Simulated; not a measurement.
Values are calculated unless marked as measured or tabulated.
Numerical settings for neutral thorium, [Rn] 6d2 7s2. Level of theory: scalar-relativistic Kohn-Sham, PBE, spin-unpolarised, spherical densities, finite nucleus; Fermi nuclear charge, rms radius 5.7848 fm (a radial shooting solver on a logarithmic mesh with Libxc functionals). The defaults (mesh step 0.008 in ln r, mesh end at 40 bohr or more with all orbitals vanishing there, Anderson mixing 0.5 over 9 steps, residual threshold near 1e-9 with the energy settled to 1e-9 hartree or 1e-11 of itself, here a cap of 75 iterations) give E = -26433.464 hartree and 6d at -3.090 eV in 15 iterations. Run on one thread of a shared host, so times are rough (Arm Neoverse V1): 0.18 s of CPU time, 0.18 s wall, 15 iterations on 2440 mesh points. Changes against that run (0 stands for a change within the tolerance of the run):

| setting | iterations | converged | E (mhartree) | e(6d) (meV) | CPU (s) |
|---|---|---|---|---|---|
| mesh step in ln r 0.012 | 15 | yes | 0 | 0 | 0.12 |
| mesh step in ln r 0.03 | 15 | yes | +0.0193 | 0 | 0.06 |
| mesh step in ln r 0.05 | 15 | yes | +0.354 | -0.0161 | 0.04 |
| mesh end (bohr) 5 | 14 | level above zero | +445 | +5.33e+03 | 0.14 |
| mesh end (bohr) 1 | 14 | level above zero | +6.21e+05 | +1.3e+06 | 0.15 |
| residual threshold 0.001 | 9 | yes | 0 | +0.151 | 0.14 |
| residual threshold 1e-13 | 22 | yes | 0 | 0 | 0.21 |
| mixing 0.01 | 35 | yes | 0 | 0 | 0.34 |
| linear mixing, mixing 0.2 | 75 | no | 0 | 0 | 0.68 |
| linear mixing, mixing 0.5 | 30 | yes | 0 | 0 | 0.3 |
| mixing history 2 | 20 | yes | 0 | 0 | 0.21 |
| iteration cap 2 | 2 | no | -528 | -1.51e+03 | 0.04 |

Settled on a wrong energy, with an occupied level pushed above zero by the early mesh end: mesh end (bohr) 5 (+0.445 hartree); mesh end (bohr) 1 (+621 hartree). Apart from these: no run marked as converged misses the energy by more than 1 mhartree. A mesh that ends early acts as a hard wall.
